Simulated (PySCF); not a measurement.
All of these have the formula C7H8O. Theory: PySCF 2.14.0, density-fitted response routines, TDDFT PBE0/def2-SVPD, vertical, gas phase, core orbitals frozen in the response. Geometries: GFN2-xTB; one conformer of each isolated species. Triplets are in the Tamm–Dancoff approximation.

A. `O=CC#CC1CCC1`
B. `C(=C=C(C)C=C)C=O`
C. `c1c(cccc1)CO`
D. `C(C#CC(=O)C)(=C)C`

Lowest singlet levels (six at most, fewer where fewer were computed) with oscillator strengths:

1. 3.81 eV (f 0.000); 4.49 eV (f 0.000); 5.46 eV (f 0.250); 6.72 eV (f 0.002); 6.76 eV (f 0.000); 6.86 eV (f 0.003); T1 3.20 eV
2. 5.48 eV (f 0.000); 6.08 eV (f 0.038); 6.32 eV (f 0.004); 6.52 eV (f 0.023); 6.90 eV (f 0.250); 7.00 eV (f 0.280); T1 4.12 eV
3. 3.75 eV (f 0.000); 4.48 eV (f 0.000); 4.84 eV (f 0.425); 6.36 eV (f 0.001); 6.48 eV (f 0.001); 6.59 eV (f 0.001); T1 3.02 eV
4. 3.73 eV (f 0.000); 4.44 eV (f 0.000); 5.33 eV (f 0.157); 5.68 eV (f 0.001); 5.93 eV (f 1.016); 6.36 eV (f 0.171); T1 3.24 eV

Question: Match each spectrum to its molecule.

Answer: 1 = A, 2 = C, 3 = D, 4 = B.
- A: S1 at 3.81 eV, HOMO→LUMO (98%); Löwdin shares by element: HOMO oxygen 68%, carbon 22% or more, hydrogen 8% or more; LUMO carbon 60% or more, oxygen 27%; HOMO -7.80 and LUMO -1.82 eV; point group Cs, 3 of its 6 listed states under f = 0.0005.
- B: S1 at 3.73 eV, HOMO→LUMO (76%), HOMO-1→LUMO (22%); Löwdin shares by element: HOMO carbon 47% or more, oxygen 16% (atoms not listed hold the other 37%); LUMO carbon 61% or more, oxygen 24%; HOMO -7.10 and LUMO -1.66 eV.
- C: S1 at 5.48 eV, HOMO→LUMO+1 (51%), HOMO-1→LUMO (47%); Löwdin shares by element: HOMO carbon 69% or more (atoms not listed hold the other 31%); LUMO carbon 64% or more (atoms not listed hold the other 36%); HOMO -7.36 and LUMO -0.48 eV.
- D: S1 at 3.75 eV, HOMO-1→LUMO (93%); Löwdin shares by element: HOMO carbon 80% or more (atoms not listed hold the other 20%); LUMO carbon 49% or more, oxygen 18% (atoms not listed hold the other 34%); HOMO -7.45 and LUMO -2.10 eV; point group Cs, 2 of its 6 listed states under f = 0.0005.
A and B have S1 within 0.09 eV of each other; their strongest listed levels stand at 5.46 eV (f 0.250) and 5.93 eV (f 1.016).
A and D have S1 within 0.07 eV of each other; their strongest listed levels stand at 5.46 eV (f 0.250) and 4.84 eV (f 0.425).
B and D have S1 within 0.03 eV of each other; their strongest listed levels stand at 5.93 eV (f 1.016) and 4.84 eV (f 0.425).

Cost: 4 timed runs behind this (TDDFT PBE0/def2-SVPD; inputs of 16 atoms) needed 42 to 51 s of wall time each, on one thread of Arm Neoverse V1 or Intel Xeon Platinum 8375C (where recorded). Some hosts were shared, so the times are rough.
